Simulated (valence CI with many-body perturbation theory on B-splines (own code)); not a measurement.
Level structure of Pa XLI

Method: relativistic CI+MBPT: five valence electrons over a frozen Dirac-Fock core [Kr] 4d10, a basis of 7 s, 7 p, 7 d, 7 f, 4 g, 2 h functions for each j, with the one-electron correlation potential Σ1, the two-electron term Σ2, the three-electron term Σ3, Breit, model QED; selected CI, second order for the rest, scaled by the run's own slope (own B-spline code, finite nucleus).

The last digits are not significant, and no measured levels were compared; by estimate large intervals hold to a few tenths of a per cent, small ones and those within an open d or f shell to about a per cent. Core correlation moves these levels by up to 7900 cm⁻¹, and in measured spectra 5 to 20 % of such shifts remained as error; rates that hang on mixing are uncertain with them. Among the levels kept, up to 570 cm⁻¹ of a level comes from second order outside the variational space, and about a tenth of that is noise between levels of different J, which matters for small intervals. Only levels of the ground parity were solved; by the run's estimate the other parity begins above the list, which can be wrong where configurations are misplaced.

Levels 46 to 50 of 50, with energies above the lowest level, (4f5/2^5) J=5/2. "Leading %" is the weight of the configuration and term that name the level; weights of strongly mixed levels are sums over their largest components and can fall short. In the jj column 3d3/2^4 stands for four electrons in 3d with j = 3/2. Lifetimes count E1, E2, E3, M1 and M2 decay at the calculated energies, and are blank where another channel may lead or the interval is too uncertain; long ones can be off by a factor of two.

```json
{"No.": "46", "Configuration": "4f⁵", "Term": "⁴I°", "J": "11/2", "E (cm⁻¹)": "275700", "Leading %": "36", "Second component": "18 % 4f⁵ ⁴H°", "Lifetime": "39.6 μs", "Leading jj": "4f5/2^3 4f7/2^2 (60 %)"}
{"No.": "47", "Configuration": "4f⁵", "Term": "⁴F°", "J": "9/2", "E (cm⁻¹)": "276600", "Leading %": "28", "Second component": "18 % 4f⁵ ⁴I°", "Lifetime": "130 μs", "Leading jj": "4f5/2^3 4f7/2^2 (75 %)"}
{"No.": "48", "Configuration": "4f⁵", "Term": "⁴F°", "J": "5/2", "E (cm⁻¹)": "281060", "Leading %": "34", "Second component": "33 % 4f⁵ ²D°", "Lifetime": "141 μs", "Leading jj": "4f5/2^3 4f7/2^2 (90 %)"}
{"No.": "49", "Configuration": "4f⁵", "Term": "⁴G°", "J": "7/2", "E (cm⁻¹)": "281340", "Leading %": "30", "Second component": "17 % 4f⁵ ²F°", "Lifetime": "39.8 μs", "Leading jj": "4f5/2^3 4f7/2^2 (63 %)"}
{"No.": "50", "Configuration": "4f⁵", "Term": "⁶H°", "J": "13/2", "E (cm⁻¹)": "284620", "Leading %": "28", "Second component": "24 % 4f⁵ ²I°", "Lifetime": "29.5 μs", "Leading jj": "4f5/2^2 4f7/2^3 (55 %)"}
```

The calculation behind this took 8.2 min of wall time on one thread of Intel Xeon at 2.3 GHz. The host was shared with other jobs.
